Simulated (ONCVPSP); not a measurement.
## Hardness and transferability of assorted potentials

Generated with ld1.x 7.5 (TM, RRKJ, ultrasoft, PAW), atompaw 4.2 or ONCVPSP 4.0.1. The cutoff is in Ry: for ld1.x and atompaw files where the sum of valence levels is converged to 10 mRy in a Bessel basis, for ONCV files where the hardest occupied wave has 1 mHa per electron of residual kinetic energy. The error is the largest all-electron minus pseudo excitation energy over each file’s own four to seven test configurations (ionisations up to +4, promotions, holes and added fractions of an electron), all of which were solved. The labels leave out finer settings (local radius, basis sizes, second energies), which also bear on the numbers. Spin-polarised tests are not counted. The rows are a selection from randomly drawn settings: files with unsolved tests, undetermined cutoffs or missed reference levels are left out.

A true bound ghost makes a file unfit for plane-wave use even where its test errors are small: the radial tests pick states by their node count and pass the ghost by.

```tsv
element	potential	cutoff (Ry)	largest error (meV)	bound ghosts
N	ONCV, PBE, scalar-relativistic, rc 1.05/2.05/2.25 (spd), local s, core correction no, reference 2s2 2p2.5, qcut 6.3/7.3/4.6, projectors 0/2/2	83	+1546	none
Mn	ONCV, PW91, fully relativistic, rc 1.40/0.90/1.55/1.60 (spdf), local smoothed, core correction no, reference 3s2 3p6 3d5 4s1, qcut 10.2/10.9/10.6/6.7, projectors 2/2/1/2	90	+176	none
Ni	ONCV, LDA (Perdew-Wang 92), scalar-relativistic, rc 1.80/1.60/1.65 (spd), local p, core correction yes, reference 3d8 4s2, qcut 3.9/4.9/8.5, projectors 2/0/2	65	+87	none
Cd	ONCV, PBE, scalar-relativistic, rc 2.05/1.90/1.50 (spd), local d, core correction yes, reference 4p6 4d10 5s1.5 5p0.5, qcut 2.9/6.4/11.8, projectors 3/3/0	75	-36	s
Au	ONCV, PBEsol, scalar-relativistic, rc 1.25/1.60/1.50 (spd), local smoothed, core correction yes, reference 5s2 5p6 5d10 6s1, qcut 8.4/9.2/6.2, projectors 2/2/2	63	-16	none
Rn	ONCV, LDA (Perdew-Wang 92), scalar-relativistic, rc 1.40/1.60/1.35 (spd), local d, core correction yes, reference 5s2 5p6 5d10 6s2 6p6, qcut 10.3/7.1/11, projectors 2/3/0	84	-280	none
```

(1) Fill in the row for Bi: ONCV, PBE, scalar-relativistic, rc 1.92/2.58/1.32 (spd), local d, core correction yes, reference 5d10 6s1 6p4, qcut 3/3.3/8.8, projectors 1/2/0.

Results:

(1) cutoff 67 Ry, largest error -15 meV, bound ghosts: s.

Timing: 7 timed runs behind this took 2.1 to 6.7 s of wall time each (median 4.6 s), on one thread (processor not recorded).
